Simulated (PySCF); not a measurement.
Here is a job for PySCF.
```python
from pyscf import gto, scf, dft

mol = gto.M(
    atom='''
C     0.00333613   -0.16861170   -1.16204150
C    -0.00051194    0.02587429    0.17832093
N    -0.00381510    0.19281948    1.32887713
H     0.93232340   -0.24906440   -1.69689616
H    -0.92256280   -0.24424744   -1.70292033
''',
    basis='6-31g*',
    spin=1,
    verbose=4,
)

mf = dft.UKS(mol)
mf.xc = 'scan'
mf.kernel()
```

Problem. What does this run give for the dipole moment, nuclear repulsion energy?

Solution. 
```yaml
dipole_moment: 3.36 D
nuclear_repulsion_energy: 53.5277 Eh
```

The dipole moment belongs to the state on which the SCF converged, which isn't shown to be the lowest. The nuclear repulsion energy depends only on the geometry.
